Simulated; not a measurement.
Values are calculated unless marked as measured or tabulated.
The nobelium ion No3+, 99 electrons, occupied as [Rn] 5f13. Code: a radial shooting solver on a logarithmic mesh with Libxc functionals. Model: scalar-relativistic Kohn-Sham, PBE, spin-polarised, spherical densities, finite nucleus; open shells are filled with parallel spins first (spin-orbit coupling, left out, can overturn this in heavy ions); Fermi nuclear charge, rms radius 5.9 fm (estimated from 0.836 A^(1/3) + 0.57 fm).

Normalised radial functions P(r) = r R(r), r in bohr:

r	5d down
0.001584	0.0002
0.00183	0.0002
0.002113	0.0003
0.002441	0.0005
0.002841	0.0007
0.003281	0.0011
0.00379	0.0015
0.004377	0.0022
0.005095	0.0033
0.005884	0.0048
0.006795	0.0069
0.007848	0.0100
0.009063	0.0143
0.01055	0.0207
0.01219	0.0294
0.01407	0.0413
0.01625	0.0577
0.01892	0.0810
0.02185	0.1105
0.02524	0.1484
0.02914	0.1960
0.03366	0.2537
0.03918	0.3244
0.04525	0.3975
0.05226	0.4700
0.06036	0.5319
0.07026	0.5702
0.08115	0.5632
0.09371	0.4967
0.1082	0.3586
0.125	0.1480
0.1455	-0.1342
0.168	-0.4178
0.1941	-0.6588
0.2241	-0.7913
0.2609	-0.7525
0.3013	-0.5221
0.348	-0.1274
0.4019	0.3599
0.4642	0.8371
0.5404	1.2161
0.6241	1.3838
0.7207	1.3521
0.8323	1.1644
0.969	0.8785
1.119	0.6012
1.292	0.3687
1.493	0.2016
1.724	0.0974
2.007	0.0390
2.318	0.0140
2.676	0.0042
3.091	0.0010
3.598	0.0002
4.156	0.0000
4.799	0.0000

5d down: eigenvalue -178.10 eV, 2 radial nodes at r = 0.136, 0.362 bohr, <r> = 0.715 bohr, 90 % of the charge inside 1.04 bohr.

Timing: the calculation behind this took 0.47 s (wall time) on one thread (processor not recorded).
